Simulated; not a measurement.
Relaxation of CH6OSi2 (intended: SMILES O=C([SiH3])[SiH3]; torsions set: Si4-C2-Si3-H5 = 180 deg, Si3-C2-Si4-H8 = -60 deg). Method: PBE/def2-TZVP, restricted.

Input:
```yaml
crystal:
  periodic: [false, false, false]
  atoms:
    - { symbol: O, position_ang: [0.2849, -1.2775, -1.4827] }
    - { symbol: C, position_ang: [0.1094, -0.4907, -0.5678] }
    - { symbol: Si, position_ang: [-1.5941, -0.1847, 0.0651] }
    - { symbol: Si, position_ang: [1.5486, 0.3874, 0.176] }
    - { symbol: H, position_ang: [-2.55, -1.0039, -0.6944] }
    - { symbol: H, position_ang: [-1.6742, -0.5391, 1.4902] }
    - { symbol: H, position_ang: [-1.9272, 1.2376, -0.102] }
    - { symbol: H, position_ang: [1.3682, 1.8381, 0.0186] }
    - { symbol: H, position_ang: [2.7807, -0.0298, -0.5094] }
    - { symbol: H, position_ang: [1.6537, 0.0626, 1.6065] }
basis:
  gaussian: { orbitals: def2-TZVP }
hamiltonian:
  xc: pbe
magnetization:
  spin_polarized: false
relax:
  f_tol: 0.004
  max_steps: 150
  escape_saddle: false
```

Output:

```
[...]
integrals: 0.09 GiB planned
1099 factors; their error is unknown
mean field: 0.62 GiB planned
mean field evaluation 1: about -18920.4228 eV, gradient 4.7e1 eV
mean field evaluation 2: about -18902.4960 eV, gradient 1.0e2 eV
mean field evaluation 4: about -18924.9921 eV, gradient 1.3e1 eV
mean field evaluation 8: about -18925.3355 eV, gradient 1.9e-1 eV
mean field evaluation 16: about -18925.3204 eV, gradient 6.8e-5 eV
mean field -18925.32035024 eV, -695.4926948286 hartree, gradient 6.8e-5 eV, S^2 0.000000; 0 other end points of the search recorded, 0 dependent functions left out
the calculation of the forces begins
reference -18925.32039593 eV, -695.4926965076 hartree; 24, 24 occupied and 148, 148 virtual orbitals, 1099 factors
relax step   1: F+E_penalty+E_count = -18925.32035024 eV  Δ(F+E_penalty+E_count) = +0.000e0 eV  max|allowed force component| = 1.555e0 eV/Å  Δτ_max = 0.0000 Å  (27 SCF iters, accepted)
these checks for a lower state are left out or cut short: starts, cluster_reference, orbital_swaps, neighbouring_geometries, increment
integrals: 0.09 GiB planned
1099 factors; their error is unknown
mean field: 0.62 GiB planned
mean field -18925.51591305 eV, -695.4998816290 hartree, gradient 2.5e-5 eV, S^2 0.000000; 0 other end points of the search recorded, 0 dependent functions left out
the calculation of the forces begins
reference -18925.51595903 eV, -695.4998833190 hartree; 24, 24 occupied and 148, 148 virtual orbitals, 1099 factors
relax step   2: F+E_penalty+E_count = -18925.51591305 eV  Δ(F+E_penalty+E_count) = -1.956e-1 eV  max|allowed force component| = 7.415e-1 eV/Å  Δτ_max = 0.0718 Å  (31 SCF iters, accepted)
these checks for a lower state are left out or cut short: starts, cluster_reference, orbital_swaps, neighbouring_geometries, increment
integrals: 0.09 GiB planned
1099 factors; their error is unknown
mean field: 0.61 GiB planned
mean field -18925.51481156 eV, -695.4998411500 hartree, gradient 1.5e-5 eV, S^2 0.000000; 0 other end points of the search recorded, 0 dependent functions left out
the calculation of the forces begins
reference -18925.51485747 eV, -695.4998428372 hartree; 24, 24 occupied and 148, 148 virtual orbitals, 1099 factors
relax step   3: F+E_penalty+E_count = -18925.51481156 eV  Δ(F+E_penalty+E_count) = +1.101e-3 eV  max|allowed force component| = 2.182e0 eV/Å  Δτ_max = 0.1267 Å  (30 SCF iters, rejected (line search))
these checks for a lower state are left out or cut short: starts, cluster_reference, orbital_swaps, neighbouring_geometries, increment
integrals: 0.09 GiB planned
1099 factors; their error is unknown
mean field: 0.62 GiB planned
mean field evaluation 32: about -18925.5448 eV, gradient 5.0e0 eV
mean field -18925.57384745 eV, -695.5020106791 hartree, gradient 2.1e-5 eV, S^2 0.000000; 0 other end points of the search recorded, 0 dependent functions left out
the calculation of the forces begins
reference -18925.57389333 eV, -695.5020123653 hartree; 24, 24 occupied and 148, 148 virtual orbitals, 1099 factors
relax step   4: F+E_penalty+E_count = -18925.57384745 eV  Δ(F+E_penalty+E_count) = -5.793e-2 eV  max|allowed force component| = 2.220e-1 eV/Å  Δτ_max = 0.0549 Å  (30 SCF iters, accepted)
these checks for a lower state are left out or cut short: starts, cluster_reference, orbital_swaps, neighbouring_geometries, increment
integrals: 0.09 GiB planned
1099 factors; their error is unknown
mean field: 0.62 GiB planned
mean field -18925.57527050 eV, -695.5020629753 hartree, gradient 2.5e-5 eV, S^2 0.000000; 0 other end points of the search recorded, 0 dependent functions left out
the calculation of the forces begins
reference -18925.57531636 eV, -695.5020646605 hartree; 24, 24 occupied and 148, 148 virtual orbitals, 1099 factors
relax step   5: F+E_penalty+E_count = -18925.57527050 eV  Δ(F+E_penalty+E_count) = -1.423e-3 eV  max|allowed force component| = 4.352e-2 eV/Å  Δτ_max = 0.0118 Å  (30 SCF iters, accepted)
these checks for a lower state are left out or cut short: starts, cluster_reference, orbital_swaps, neighbouring_geometries, increment
integrals: 0.09 GiB planned
1099 factors; their error is unknown
mean field: 0.62 GiB planned
mean field -18925.57552933 eV, -695.5020724872 hartree, gradient 8.8e-6 eV, S^2 0.000000; 0 other end points of the search recorded, 0 dependent functions left out
the calculation of the forces begins
reference -18925.57557524 eV, -695.5020741741 hartree; 24, 24 occupied and 148, 148 virtual orbitals, 1099 factors
relax step   6: F+E_penalty+E_count = -18925.57552933 eV  Δ(F+E_penalty+E_count) = -2.588e-4 eV  max|allowed force component| = 1.501e-2 eV/Å  Δτ_max = 0.0084 Å  (25 SCF iters, accepted)
these checks for a lower state are left out or cut short: starts, cluster_reference, orbital_swaps, neighbouring_geometries, increment
integrals: 0.09 GiB planned
1099 factors; their error is unknown
mean field: 0.62 GiB planned
mean field -18925.57556585 eV, -695.5020738293 hartree, gradient 1.4e-5 eV, S^2 0.000000; 0 other end points of the search recorded, 0 dependent functions left out
the calculation of the forces begins
reference -18925.57561176 eV, -695.5020755163 hartree; 24, 24 occupied and 148, 148 virtual orbitals, 1099 factors
relax step   7: F+E_penalty+E_count = -18925.57556585 eV  Δ(F+E_penalty+E_count) = -3.652e-5 eV  max|allowed force component| = 3.876e-3 eV/Å  Δτ_max = 0.0039 Å  (24 SCF iters, accepted)
integrals: 0.09 GiB planned
1099 factors; their error is unknown
mean field: 0.62 GiB planned
mean field evaluation 64: about -18925.5313 eV, gradient 4.2e0 eV
mean field -18925.57556585 eV, -695.5020738293 hartree, gradient 1.3e-5 eV, S^2 0.000000; 1 other end points of the search recorded, 0 dependent functions left out
the calculation of the forces begins
reference -18925.57561176 eV, -695.5020755163 hartree; 24, 24 occupied and 148, 148 virtual orbitals, 1099 factors
Total energy: -18925.57561176 eV, -695.5020755163 hartree
Atom 0 at     0.295571    -1.326342    -1.532878 Å, force    -0.000659     0.002924     0.003339 eV/Å
Atom 1 at     0.118955    -0.533766    -0.617139 Å, force     0.000745    -0.003190    -0.003876 eV/Å
Atom 2 at    -1.689691    -0.200299     0.060180 Å, force     0.000425    -0.000046     0.000057 eV/Å
Atom 3 at     1.643746     0.406521     0.177872 Å, force    -0.000415    -0.000208     0.000041 eV/Å
Atom 4 at    -2.675353    -1.026202    -0.696202 Å, force     0.001676     0.000140     0.000055 eV/Å
Atom 5 at    -1.718999    -0.534410     1.519480 Å, force    -0.001311     0.000296    -0.000215 eV/Å
Atom 6 at    -1.989721     1.259313    -0.086454 Å, force    -0.001212    -0.000296     0.000332 eV/Å
Atom 7 at     1.417308     1.880197     0.040027 Å, force     0.001193     0.000146     0.000524 eV/Å
Atom 8 at     2.905509    -0.005513    -0.503260 Å, force    -0.001622    -0.000413    -0.000102 eV/Å
Atom 9 at     1.692675     0.080501     1.638474 Å, force     0.001179     0.000646    -0.000155 eV/Å
Dipole moment:    -0.050102     0.224854     0.259699 e Å
```

Vibrations at the relaxed geometry, end of the output:

```
Atom 1 at     0.118955    -0.533766    -0.617139 Å, force     0.000747    -0.003194    -0.003876 eV/Å
Atom 2 at    -1.689691    -0.200299     0.060179 Å, force     0.000426    -0.000044     0.000058 eV/Å
Atom 3 at     1.643746     0.406521     0.177872 Å, force    -0.000417    -0.000207     0.000041 eV/Å
Atom 4 at    -2.675353    -1.026202    -0.696202 Å, force     0.001675     0.000139     0.000055 eV/Å
Atom 5 at    -1.718999    -0.534410     1.519480 Å, force    -0.001311     0.000297    -0.000216 eV/Å
Atom 6 at    -1.989721     1.259313    -0.086454 Å, force    -0.001211    -0.000296     0.000331 eV/Å
Atom 7 at     1.417308     1.880197     0.040027 Å, force     0.001193     0.000145     0.000524 eV/Å
Atom 8 at     2.905509    -0.005513    -0.503260 Å, force    -0.001621    -0.000414    -0.000102 eV/Å
Atom 9 at     1.692675     0.080502     1.638474 Å, force     0.001180     0.000646    -0.000155 eV/Å
Dipole moment:    -0.050102     0.224853     0.259697 e Å
Vibrations: -62.15 54.98 145.17 266.27 279.58 397.18 439.60 442.33 623.01 687.76 777.72 862.22 874.26 893.39 898.37 900.72 903.03 1625.31 2145.46 2152.72 2160.16 2165.45 2190.48 2192.66 cm⁻¹, zero-point energy 1.492636 eV
```

Outcome: the intended bonds are there; first-order saddle, 62i cm⁻¹. The symmetry of the start probably held the run here. Following the imaginary mode down leads 0.006 eV lower, to a minimum (same bonds; C2). Bonds are judged by distance (1.2 times the sum of covalent radii, 1.32 for bridging hydrogen, 1.5 where pieces are held stiffly; atoms across a flat four-ring of two O, N, S or halogen bridges, and doubly bridged s-block atoms, are not joined).
